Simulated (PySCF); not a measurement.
F₄Zr, triplet, geometry from GFN2-xTB (such geometries of metal compounds can be far from the true shape) (the multiplicity is a formal guess) (all electrons, no relativity); PySCF with MN15/3-21G.

Starting point, a job that works:

Input for PySCF:
```python
from pyscf import gto, scf, dft

mol = gto.Mole()
mol.atom = '''
    Zr    0.00000000   -0.00000000   -0.00000000
    F     1.32167287    0.54618647   -1.30037845
    F     1.15448737   -0.89461969    1.26607166
    F    -1.37085876   -0.64975958   -1.19778199
    F    -1.10530148    0.99819279    1.23208877
'''
mol.basis = '3-21g'
mol.spin = 2
mol.verbose = 3
mol.build()

mf = dft.UKS(mol)
mf.xc = 'mn15'
mf.kernel()
```

It converges to -3920.89331 Eh.

Edit:
```diff
 mf = dft.UKS(mol)
-mf.xc = 'mn15'
+mf.xc_code = 'mn15'
 mf.kernel()
```

Q: What does the program do after this edit?

A: The functional was set on a name that is no attribute, so the default LDA ran. The run doesn't converge: `SCF not converged.`.

Edit:
```diff
-    F    -1.10530148    0.99819279    1.23208877
+F    -1.10530148    0.99819279
 '''
```

Q: What does the program do after this edit?

A: The z coordinate of atom 5 was lost. The run stops with an error: `ValueError: Coordinates error in F    -1.10530148    0.99819279`.

Edit:
```diff
 mol.basis = '3-21g'
-mol.spin = 2
+mol.spin = 4
 mol.build()
```

Q: Predict the outcome of the edited job.

A: The spin was typed as 4, another state of the same parity. The run doesn't converge: `SCF not converged.`.

Edit:
```diff
-    F     1.32167287    0.54618647   -1.30037845
-    F     1.15448737   -0.89461969    1.26607166
-    F    -1.37085876   -0.64975958   -1.19778199
-    F    -1.10530148    0.99819279    1.23208877
+F     2.49759975    1.03214284   -2.45735913
+F     2.18166494   -1.69058620    2.39252869
+F    -2.59054761   -1.22786765   -2.26347992
+F    -2.08871708    1.88631099    2.32831034
 '''
```

Q: What does the program do after this edit?

A: Coordinates in bohr were typed where the program reads ångström. The run doesn't converge: `SCF not converged.`.
